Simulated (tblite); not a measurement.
C₄H₁₅Ge₂N.
SMILES with atom numbers: `[CH3:1][CH2:2][Ge@@H:3]([CH2:4][GeH3:5])[NH:6][CH3:7]` (hydrogens: H8, H9, H10 on C1; H11, H12 on C2; H13 on Ge3; H14, H15 on C4; H16, H17, H18 on Ge5; H19 on N6; H20, H21, H22 on C7)

Computed with GFN2-xTB (tblite), gas phase: L-BFGS steps from a force-field or distance-geometry start until the largest atomic force falls under 0.01 eV/Å.

Step 27: E = -624.6434 eV
```
atom  x, y, z in Å  |  force x, y, z in eV/Å
C1     -2.4421   -1.5511   -0.4795    0.016   0.011  -0.026
C2     -1.5977   -0.4791   -1.1599    0.009   0.003   0.024
Ge3    -0.5429    0.5472    0.1782   -0.059   0.020  -0.093
C4      0.6693   -0.6297    1.2009   -0.007   0.016  -0.046
Ge5     1.9263   -1.5627    0.0296    0.046  -0.082   0.026
N6      0.5170    1.7845   -0.6734   -0.025  -0.003   0.020
C7      1.3065    2.7194    0.1153   -0.014  -0.002  -0.003
H8     -3.1080   -1.1081    0.2594    0.006   0.043  -0.020
H9     -1.8094   -2.2729    0.0351    0.032   0.007  -0.031
H10    -3.0496   -2.0894   -1.2041   -0.003  -0.010  -0.035
H11    -2.2428    0.1884   -1.7356    0.022  -0.011   0.060
H12    -0.9073   -0.9415   -1.8683   -0.022   0.006   0.022
H13    -1.5044    1.2034    1.1894   -0.003   0.033   0.036
H14     0.0719   -1.3542    1.7503    0.015  -0.026   0.058
H15     1.2212   -0.0414    1.9299    0.016  -0.002   0.066
H16     2.8312   -2.4355    0.8562    0.015   0.012  -0.017
H17     2.7866   -0.6343   -0.7565   -0.013   0.002   0.000
H18     1.2271   -2.4757   -0.9273    0.000   0.020  -0.002
H19     0.0481    2.2755   -1.4238   -0.023   0.001   0.021
H20     0.7034    3.3658    0.7631   -0.042   0.028  -0.012
H21     1.8973    3.3539   -0.5447    0.034  -0.022  -0.027
H22     1.9877    2.1568    0.7530    0.001  -0.045  -0.023
```

Step 28: E = -624.6449 eV
```
atom  x, y, z in Å  |  force x, y, z in eV/Å
C1     -2.4447   -1.5541   -0.4839    0.028   0.028  -0.038
C2     -1.5999   -0.4786   -1.1582    0.038   0.037   0.027
Ge3    -0.5434    0.5454    0.1830   -0.067   0.012  -0.062
C4      0.6738   -0.6306    1.2037   -0.034   0.032  -0.024
Ge5     1.9277   -1.5621    0.0282    0.032  -0.075   0.058
N6      0.5124    1.7859   -0.6683   -0.036  -0.029   0.003
C7      1.3094    2.7209    0.1120   -0.022  -0.012  -0.010
H8     -3.1133   -1.1127    0.2541    0.018   0.023  -0.029
H9     -1.8108   -2.2764    0.0291    0.014   0.013  -0.030
H10    -3.0484   -2.0895   -1.2142   -0.003  -0.010  -0.017
H11    -2.2434    0.1948   -1.7289    0.010  -0.020   0.059
H12    -0.9094   -0.9343   -1.8710   -0.026  -0.005   0.031
H13    -1.5088    1.1970    1.1966    0.011   0.026   0.025
H14     0.0763   -1.3531    1.7570    0.026  -0.029   0.032
H15     1.2272   -0.0438    1.9340    0.009   0.000   0.035
H16     2.8276   -2.4308    0.8625    0.038  -0.001  -0.023
H17     2.7870   -0.6327   -0.7575   -0.011  -0.001   0.000
H18     1.2297   -2.4783   -0.9255   -0.004   0.019  -0.009
H19     0.0394    2.2736   -1.4181   -0.016   0.015   0.020
H20     0.7108    3.3762    0.7545   -0.038   0.037  -0.008
H21     1.9039    3.3447   -0.5551    0.033  -0.019  -0.017
H22     1.9865    2.1577    0.7535    0.001  -0.040  -0.024
```

Task: Estimate the geometry and energy of step 29. (The exact step hangs on the optimiser's Hessian estimate; all steps are aligned on step 28, rigid shifts and turns removed.)

Result: E = -624.6461 eV, largest force 0.082 eV/Å
```
atom  x, y, z in Å  |  force x, y, z in eV/Å
C1     -2.4462   -1.5560   -0.4881    0.028   0.031  -0.038
C2     -1.6009   -0.4777   -1.1564    0.046   0.050   0.020
Ge3    -0.5445    0.5441    0.1858   -0.050   0.003   0.000
C4      0.6771   -0.6310    1.2059   -0.048   0.036   0.008
Ge5     1.9295   -1.5630    0.0277    0.004  -0.038   0.072
N6      0.5080    1.7867   -0.6646   -0.037  -0.037  -0.013
C7      1.3111    2.7217    0.1090   -0.025  -0.018  -0.012
H8     -3.1170   -1.1153    0.2491    0.026   0.003  -0.034
H9     -1.8114   -2.2788    0.0235   -0.002   0.016  -0.027
H10    -3.0472   -2.0896   -1.2227    0.002  -0.003  -0.001
H11    -2.2434    0.2000   -1.7221   -0.008  -0.013   0.044
H12    -0.9115   -0.9286   -1.8728   -0.017  -0.014   0.029
H13    -1.5118    1.1930    1.2026    0.021   0.017   0.011
H14     0.0804   -1.3524    1.7633    0.036  -0.023   0.001
H15     1.2322   -0.0464    1.9384   -0.005  -0.002  -0.006
H16     2.8254   -2.4271    0.8675    0.064  -0.022  -0.019
H17     2.7868   -0.6312   -0.7582   -0.013  -0.012   0.004
H18     1.2315   -2.4800   -0.9243   -0.006   0.016  -0.012
H19     0.0312    2.2726   -1.4130   -0.012   0.027   0.012
H20     0.7156    3.3846    0.7470   -0.021   0.034  -0.011
H21     1.9098    3.3366   -0.5635    0.021  -0.023  -0.002
H22     1.9849    2.1572    0.7533   -0.007  -0.028  -0.024
```

The energy changes by -0.0013 eV. The first-order estimate −F·Δx gives -0.0018 eV and the mean of the old and new forces, exact on a quadratic surface, -0.0013 eV. The step makes an angle of 76° with the force vector and moves no atom by more than 0.013 Å.

The cost below is that of the whole relaxation. Hardware: one thread of an Arm Neoverse V1, no GPU (shared host). Cost: 1.0 s wall.
